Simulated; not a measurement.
# Molecular dynamics of C$_{3}$H$_{10}$FNSi

input.yaml

```yaml
crystal:
  periodic: [false, false, false]
  atoms:
    - { symbol: C, position_ang: [0.87793, 0.717073, 1.77408] }
    - { symbol: "N", position_ang: [1.087658, 0.356188, 0.313854] }
    - { symbol: C, position_ang: [-0.091644, -0.481142, -0.201462] }
    - { symbol: C, position_ang: [0.360916, -1.057773, -1.598153] }
    - { symbol: F, position_ang: [-0.355476, -1.571574, 0.670811] }
    - { symbol: Si, position_ang: [-1.635811, 0.655568, -0.415306] }
    - { symbol: H, position_ang: [1.820545, 1.132667, 2.167391] }
    - { symbol: H, position_ang: [0.576946, -0.145906, 2.402422] }
    - { symbol: H, position_ang: [0.096364, 1.491577, 1.850059] }
    - { symbol: H, position_ang: [1.907016, -0.321933, 0.328008] }
    - { symbol: H, position_ang: [-0.440902, -1.667029, -2.042496] }
    - { symbol: H, position_ang: [1.253858, -1.691658, -1.477175] }
    - { symbol: H, position_ang: [0.606133, -0.233915, -2.284749] }
    - { symbol: H, position_ang: [-2.643205, -0.07788, -1.145682] }
    - { symbol: H, position_ang: [-1.267202, 1.833298, -1.164433] }
    - { symbol: H, position_ang: [-2.176126, 1.039939, 0.867133] }
basis:
  gaussian: { orbitals: STO-3G }
hamiltonian:
  xc: b3lyp
  dispersion: d4
md:
  timestep: 0.5
  n_steps: 166
  ensemble: nve
  temperature: 100.0
  initial_velocities: maxwell_boltzmann
  seed: 48289
  masses: [{ species: H, mass: 3.016 }]
scf:
  lower_state_search: "off"
```

Command:

```bash
$ dft run input.yaml --threads 1 --pin off --max-ram 2048MiB --backend cpu --events-out ev --progress --plain --runs-dir out
```

It starts from a relaxed structure.

Output, in part (one step line in 3, the closing report, with atoms numbered from 0):

```
md step     0: t =     0.00 fs  T =   100.0 K  F+E_penalty+E_count = -15170.01946199 eV  E_kin = 0.180964 eV  conserved = -15169.83849799 eV  (13 SCF iters)
md step     3: t =     1.50 fs  T =    90.8 K  F+E_penalty+E_count = -15170.00280111 eV  E_kin = 0.164403 eV  conserved = -15169.83839851 eV  (12 SCF iters)
md step     6: t =     3.00 fs  T =    70.4 K  F+E_penalty+E_count = -15169.96555856 eV  E_kin = 0.127351 eV  conserved = -15169.83820728 eV  (12 SCF iters)
md step     9: t =     4.50 fs  T =    52.4 K  F+E_penalty+E_count = -15169.93301573 eV  E_kin = 0.094908 eV  conserved = -15169.83810751 eV  (12 SCF iters)
md step    12: t =     6.00 fs  T =    44.6 K  F+E_penalty+E_count = -15169.91886370 eV  E_kin = 0.080707 eV  conserved = -15169.83815653 eV  (13 SCF iters)
md step    15: t =     7.50 fs  T =    43.7 K  F+E_penalty+E_count = -15169.91732006 eV  E_kin = 0.079067 eV  conserved = -15169.83825344 eV  (13 SCF iters)
md step    18: t =     9.00 fs  T =    43.0 K  F+E_penalty+E_count = -15169.91600546 eV  E_kin = 0.077733 eV  conserved = -15169.83827289 eV  (12 SCF iters)
md step    21: t =    10.50 fs  T =    41.0 K  F+E_penalty+E_count = -15169.91239453 eV  E_kin = 0.074192 eV  conserved = -15169.83820279 eV  (13 SCF iters)
md step    24: t =    12.00 fs  T =    42.6 K  F+E_penalty+E_count = -15169.91520286 eV  E_kin = 0.077042 eV  conserved = -15169.83816135 eV  (12 SCF iters)
md step    27: t =    13.50 fs  T =    50.3 K  F+E_penalty+E_count = -15169.92923547 eV  E_kin = 0.090996 eV  conserved = -15169.83823905 eV  (12 SCF iters)
md step    30: t =    15.00 fs  T =    58.6 K  F+E_penalty+E_count = -15169.94446369 eV  E_kin = 0.106117 eV  conserved = -15169.83834656 eV  (12 SCF iters)
md step    33: t =    16.50 fs  T =    60.2 K  F+E_penalty+E_count = -15169.94721350 eV  E_kin = 0.108872 eV  conserved = -15169.83834173 eV  (12 SCF iters)
md step    36: t =    18.00 fs  T =    55.0 K  F+E_penalty+E_count = -15169.93775692 eV  E_kin = 0.099512 eV  conserved = -15169.83824515 eV  (12 SCF iters)
md step    39: t =    19.50 fs  T =    49.8 K  F+E_penalty+E_count = -15169.92826236 eV  E_kin = 0.090079 eV  conserved = -15169.83818337 eV  (12 SCF iters)
md step    42: t =    21.00 fs  T =    49.1 K  F+E_penalty+E_count = -15169.92700626 eV  E_kin = 0.088804 eV  conserved = -15169.83820273 eV  (13 SCF iters)
md step    45: t =    22.50 fs  T =    51.7 K  F+E_penalty+E_count = -15169.93183156 eV  E_kin = 0.093580 eV  conserved = -15169.83825133 eV  (13 SCF iters)
md step    48: t =    24.00 fs  T =    54.2 K  F+E_penalty+E_count = -15169.93635148 eV  E_kin = 0.098076 eV  conserved = -15169.83827504 eV  (12 SCF iters)
md step    51: t =    25.50 fs  T =    54.8 K  F+E_penalty+E_count = -15169.93734373 eV  E_kin = 0.099082 eV  conserved = -15169.83826188 eV  (12 SCF iters)
md step    54: t =    27.00 fs  T =    54.3 K  F+E_penalty+E_count = -15169.93649009 eV  E_kin = 0.098248 eV  conserved = -15169.83824224 eV  (12 SCF iters)
md step    57: t =    28.50 fs  T =    54.1 K  F+E_penalty+E_count = -15169.93615110 eV  E_kin = 0.097891 eV  conserved = -15169.83826056 eV  (12 SCF iters)
md step    60: t =    30.00 fs  T =    52.9 K  F+E_penalty+E_count = -15169.93398242 eV  E_kin = 0.095684 eV  conserved = -15169.83829799 eV  (12 SCF iters)
md step    63: t =    31.50 fs  T =    48.4 K  F+E_penalty+E_count = -15169.92584490 eV  E_kin = 0.087572 eV  conserved = -15169.83827250 eV  (13 SCF iters)
md step    66: t =    33.00 fs  T =    42.7 K  F+E_penalty+E_count = -15169.91542207 eV  E_kin = 0.077229 eV  conserved = -15169.83819277 eV  (13 SCF iters)
md step    69: t =    34.50 fs  T =    41.2 K  F+E_penalty+E_count = -15169.91267224 eV  E_kin = 0.074501 eV  conserved = -15169.83817078 eV  (13 SCF iters)
md step    72: t =    36.00 fs  T =    45.5 K  F+E_penalty+E_count = -15169.92047763 eV  E_kin = 0.082251 eV  conserved = -15169.83822647 eV  (13 SCF iters)
md step    75: t =    37.50 fs  T =    51.7 K  F+E_penalty+E_count = -15169.93182979 eV  E_kin = 0.093553 eV  conserved = -15169.83827680 eV  (12 SCF iters)
md step    78: t =    39.00 fs  T =    56.1 K  F+E_penalty+E_count = -15169.93973217 eV  E_kin = 0.101447 eV  conserved = -15169.83828546 eV  (12 SCF iters)
md step    81: t =    40.50 fs  T =    57.5 K  F+E_penalty+E_count = -15169.94241291 eV  E_kin = 0.104132 eV  conserved = -15169.83828089 eV  (12 SCF iters)
md step    84: t =    42.00 fs  T =    56.4 K  F+E_penalty+E_count = -15169.94026556 eV  E_kin = 0.101979 eV  conserved = -15169.83828661 eV  (12 SCF iters)
md step    87: t =    43.50 fs  T =    52.1 K  F+E_penalty+E_count = -15169.93260666 eV  E_kin = 0.094309 eV  conserved = -15169.83829746 eV  (13 SCF iters)
md step    90: t =    45.00 fs  T =    44.2 K  F+E_penalty+E_count = -15169.91830089 eV  E_kin = 0.080018 eV  conserved = -15169.83828289 eV  (13 SCF iters)
md step    93: t =    46.50 fs  T =    34.2 K  F+E_penalty+E_count = -15169.90007095 eV  E_kin = 0.061864 eV  conserved = -15169.83820734 eV  (13 SCF iters)
md step    96: t =    48.00 fs  T =    27.8 K  F+E_penalty+E_count = -15169.88845419 eV  E_kin = 0.050335 eV  conserved = -15169.83811908 eV  (12 SCF iters)
md step    99: t =    49.50 fs  T =    31.1 K  F+E_penalty+E_count = -15169.89445538 eV  E_kin = 0.056304 eV  conserved = -15169.83815120 eV  (13 SCF iters)
md step   102: t =    51.00 fs  T =    41.6 K  F+E_penalty+E_count = -15169.91350992 eV  E_kin = 0.075218 eV  conserved = -15169.83829199 eV  (13 SCF iters)
md step   105: t =    52.50 fs  T =    49.3 K  F+E_penalty+E_count = -15169.92753347 eV  E_kin = 0.089170 eV  conserved = -15169.83836374 eV  (13 SCF iters)
md step   108: t =    54.00 fs  T =    48.9 K  F+E_penalty+E_count = -15169.92677415 eV  E_kin = 0.088477 eV  conserved = -15169.83829692 eV  (12 SCF iters)
md step   111: t =    55.50 fs  T =    44.7 K  F+E_penalty+E_count = -15169.91910668 eV  E_kin = 0.080910 eV  conserved = -15169.83819658 eV  (12 SCF iters)
md step   114: t =    57.00 fs  T =    43.8 K  F+E_penalty+E_count = -15169.91743774 eV  E_kin = 0.079264 eV  conserved = -15169.83817348 eV  (12 SCF iters)
md step   117: t =    58.50 fs  T =    47.9 K  F+E_penalty+E_count = -15169.92486121 eV  E_kin = 0.086619 eV  conserved = -15169.83824266 eV  (12 SCF iters)
md step   120: t =    60.00 fs  T =    52.0 K  F+E_penalty+E_count = -15169.93239583 eV  E_kin = 0.094068 eV  conserved = -15169.83832743 eV  (13 SCF iters)
md step   123: t =    61.50 fs  T =    50.3 K  F+E_penalty+E_count = -15169.92940106 eV  E_kin = 0.091080 eV  conserved = -15169.83832085 eV  (13 SCF iters)
md step   126: t =    63.00 fs  T =    43.8 K  F+E_penalty+E_count = -15169.91749562 eV  E_kin = 0.079290 eV  conserved = -15169.83820586 eV  (12 SCF iters)
md step   129: t =    64.50 fs  T =    40.6 K  F+E_penalty+E_count = -15169.91163438 eV  E_kin = 0.073501 eV  conserved = -15169.83813310 eV  (12 SCF iters)
md step   132: t =    66.00 fs  T =    45.6 K  F+E_penalty+E_count = -15169.92071281 eV  E_kin = 0.082489 eV  conserved = -15169.83822377 eV  (12 SCF iters)
md step   135: t =    67.50 fs  T =    52.5 K  F+E_penalty+E_count = -15169.93329862 eV  E_kin = 0.094947 eV  conserved = -15169.83835188 eV  (12 SCF iters)
md step   138: t =    69.00 fs  T =    52.2 K  F+E_penalty+E_count = -15169.93286483 eV  E_kin = 0.094512 eV  conserved = -15169.83835322 eV  (12 SCF iters)
md step   141: t =    70.50 fs  T =    44.4 K  F+E_penalty+E_count = -15169.91860768 eV  E_kin = 0.080359 eV  conserved = -15169.83824849 eV  (12 SCF iters)
md step   144: t =    72.00 fs  T =    36.4 K  F+E_penalty+E_count = -15169.90394515 eV  E_kin = 0.065787 eV  conserved = -15169.83815830 eV  (12 SCF iters)
md step   147: t =    73.50 fs  T =    34.7 K  F+E_penalty+E_count = -15169.90097294 eV  E_kin = 0.062814 eV  conserved = -15169.83815917 eV  (12 SCF iters)
md step   150: t =    75.00 fs  T =    39.5 K  F+E_penalty+E_count = -15169.90979428 eV  E_kin = 0.071559 eV  conserved = -15169.83823562 eV  (13 SCF iters)
md step   153: t =    76.50 fs  T =    45.5 K  F+E_penalty+E_count = -15169.92059223 eV  E_kin = 0.082293 eV  conserved = -15169.83829907 eV  (13 SCF iters)
md step   156: t =    78.00 fs  T =    48.2 K  F+E_penalty+E_count = -15169.92543667 eV  E_kin = 0.087161 eV  conserved = -15169.83827547 eV  (12 SCF iters)
md step   159: t =    79.50 fs  T =    49.2 K  F+E_penalty+E_count = -15169.92719868 eV  E_kin = 0.088976 eV  conserved = -15169.83822270 eV  (12 SCF iters)
md step   162: t =    81.00 fs  T =    51.8 K  F+E_penalty+E_count = -15169.93192609 eV  E_kin = 0.093667 eV  conserved = -15169.83825916 eV  (13 SCF iters)
md step   165: t =    82.50 fs  T =    53.3 K  F+E_penalty+E_count = -15169.93482139 eV  E_kin = 0.096479 eV  conserved = -15169.83834243 eV  (12 SCF iters)
md step   166: t =    83.00 fs  T =    52.5 K  F+E_penalty+E_count = -15169.93337623 eV  E_kin = 0.095023 eV  conserved = -15169.83835346 eV  (12 SCF iters)
Total energy: -15169.93359142 eV, -557.4847769345 hartree
Atom 0 at     0.867674     0.767705     1.761816 Å, force     0.235795    -0.483187    -0.819291 eV/Å
Atom 1 at     1.091631     0.289896     0.329555 Å, force     0.045950    -0.083651     0.322311 eV/Å
Atom 2 at    -0.105892    -0.506978    -0.201942 Å, force     0.293426     0.510039    -0.107521 eV/Å
Atom 3 at     0.383619    -1.015225    -1.620013 Å, force    -0.140683    -0.147448     0.181420 eV/Å
Atom 4 at    -0.386692    -1.596118     0.640008 Å, force    -0.083552    -0.597593     0.222215 eV/Å
Atom 5 at    -1.631108     0.648228    -0.389622 Å, force    -0.016193     0.049434     0.226581 eV/Å
Atom 6 at     1.786374     1.296759     2.017942 Å, force     0.268065     0.389201     0.450142 eV/Å
Atom 7 at     0.693106    -0.034739     2.503700 Å, force    -0.137466    -0.053617    -0.014777 eV/Å
Atom 8 at     0.022539     1.457608     1.745857 Å, force    -0.254184     0.324922     0.285291 eV/Å
Atom 9 at     1.864414    -0.438031     0.427277 Å, force    -0.028408     0.085751    -0.111785 eV/Å
Atom 10 at    -0.440453    -1.518608    -2.151149 Å, force     0.125802    -0.019080    -0.063286 eV/Å
Atom 11 at     1.217021    -1.727892    -1.482083 Å, force    -0.123944     0.064420    -0.114178 eV/Å
Atom 12 at     0.742038    -0.157742    -2.214176 Å, force    -0.086573    -0.126610     0.054484 eV/Å
Atom 13 at    -2.661973    -0.137527    -1.024889 Å, force    -0.035678     0.155254    -0.160784 eV/Å
Atom 14 at    -1.194859     1.767248    -1.190012 Å, force    -0.248689     0.036784    -0.078763 eV/Å
Atom 15 at    -2.153225     1.114719     0.887765 Å, force     0.186333    -0.104619    -0.272059 eV/Å
Dipole moment:    -0.041020    -0.043931     0.031951 e Å
```

The run went to its last step. The conserved energy stayed within 0.024 meV per atom of its start (net change 0.0091 meV per atom), so the integration is sound. The temperature averaged 0.45 of the 100 K drawn at the start: a run that starts near a minimum puts about half its kinetic energy into the potential. A run of 0.083 ps of so small a system gives no equilibrium averages. Limits of this set-up: minimal basis.

The same pairs are bonded in the first frame and the last. Pairs count as bonded within 1.25 times the sum of covalent radii (0.12 Å more for H–H).

Last frame:

```xyz
16
Properties=species:S:1:pos:R:3
C 0.868 0.768 1.762
N 1.092 0.290 0.330
C -0.106 -0.507 -0.202
C 0.384 -1.015 -1.620
F -0.387 -1.596 0.640
Si -1.631 0.648 -0.390
H 1.786 1.297 2.018
H 0.693 -0.035 2.504
H 0.022 1.458 1.746
H 1.864 -0.438 0.427
H -0.441 -1.519 -2.151
H 1.217 -1.728 -1.482
H 0.742 -0.158 -2.214
H -2.662 -0.138 -1.025
H -1.195 1.767 -1.190
H -2.153 1.115 0.888
```

Run time: 6.6 min on 1 thread of Arm Neoverse V2, with other jobs on the host, peak memory 0.1 GiB.
